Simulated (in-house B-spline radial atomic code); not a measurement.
Checks on a self-consistent run for Db⁷⁶⁺, [Ne] 3s1 3p6 3d10 4s2. Method: Dirac-Hartree-Fock, average of configuration, Fermi nucleus of rms radius 5.95995 fm. Calculated with a B-spline radial code for spherical atoms.

| orbital | q | ε (Eh) | <1/r> | <r²> | small-component weight |
| --- | --- | --- | --- | --- | --- |
| 1s1/2 | 2 | -6164.06433 | 159.139 | 0.000175676 | 0.17489 |
| 2s1/2 | 2 | -1384.01175 | 41.7583 | 0.00251406 | 0.042599 |
| 2p1/2 | 2 | -1348.66168 | 41.9056 | 0.0016668 | 0.042941 |
| 2p3/2 | 4 | -1068.19453 | 26.6985 | 0.00279941 | 0.034062 |
| 3s1/2 | 1 | -504.50124 | 15.2141 | 0.015869 | 0.015456 |
| 3p1/2 | 2 | -487.74482 | 15.155 | 0.0139284 | 0.015441 |
| 3p3/2 | 4 | -416.99205 | 11.1202 | 0.0191893 | 0.012998 |
| 3d3/2 | 4 | -394.59946 | 10.9676 | 0.0140161 | 0.012755 |
| 3d5/2 | 6 | -381.35894 | 10.281 | 0.0153591 | 0.012199 |
| 4s1/2 | 2 | -249.59406 | 7.32277 | 0.0605114 | 0.0073033 |

Electron-electron repulsion V_ee = 4096.8720 hartree.

Problem. What total energy follows from the eigenvalues?

Solution. The eigenvalues count the repulsion twice, so E = Σqε - V_ee = -29579.952 - 4096.872 = -33676.824 hartree; the run printed -33676.824.

Problem. Does the Dirac virial theorem hold?

Solution. For a point nucleus E = -2c²Σq·w, with w the small-component weight. Here Σq·w = 0.89427 and c = 137.0360, so the ratio E/(-2c²Σq·w) is 1.002683; the finite nucleus accounts for the departure from 1.

Problem. What diamagnetic shielding (Lamb formula) and susceptibility (Langevin formula) do the radii give?

Solution. σ = (α²/3)Σq<1/r> = 802.606/(3·137.036²) = 14247 ppm, and χ = -0.79199×10⁻⁶·Σq<r²> = -0.3244×10⁻⁶ cm³/mol with Σq<r²> = 0.40963 bohr². Both are non-relativistic formulas without the paramagnetism of open shells; for so heavy an element the full relativistic shielding is larger by tens of per cent and can be twice as large.

The run behind this took 0.4 s of wall time on one thread (processor not recorded).
